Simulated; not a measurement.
Values are calculated unless marked as measured or tabulated.
Species: the actinium ion Ac3+. Configuration: [Rn] (the NIST ground configuration). Code: a radial shooting solver on a logarithmic mesh with Libxc functionals. Model: non-relativistic Kohn-Sham, r2SCAN, spin-polarised, spherical densities, point nucleus; meta-GGA in the generalised Kohn-Sham scheme; relativity is left out, which matters for an element this heavy. Some entries of the table are withheld. Estimate them.

orbital,occ.,eigenvalue (eV),<r> (bohr),<1/r> (bohr^-1)
1s,2,-93867.71,(1),88.43
2s,2,-16203.08,0.07122,20.95
2p,6,-15650.22,0.06010,20.98
3s,2,-4054.631,0.1777,8.230
3p,6,-3787.126,0.1688,8.183
3d,10,-3288.280,0.1466,8.121
4s,2,-1020.008,0.3815,3.700
4p,6,(2),(3),3.616
4d,10,-670.1036,0.3804,3.454
4f,14,-358.1725,0.3721,3.197
5s,2,-235.7971,0.8029,1.676
5p,6,-189.7629,0.8415,1.585
5d,10,-110.3844,0.9507,1.380
6s,2,-53.9188,1.787,0.7182
6p,6,-40.9720,1.978,0.6441

Answer. 
(1) 1s <r> (bohr): 0.01700
(2) 4p eigenvalue (eV): -897.4607
(3) 4p <r> (bohr): 0.3819

The run behind this took 0.4 s of wall time on one thread (processor not recorded).
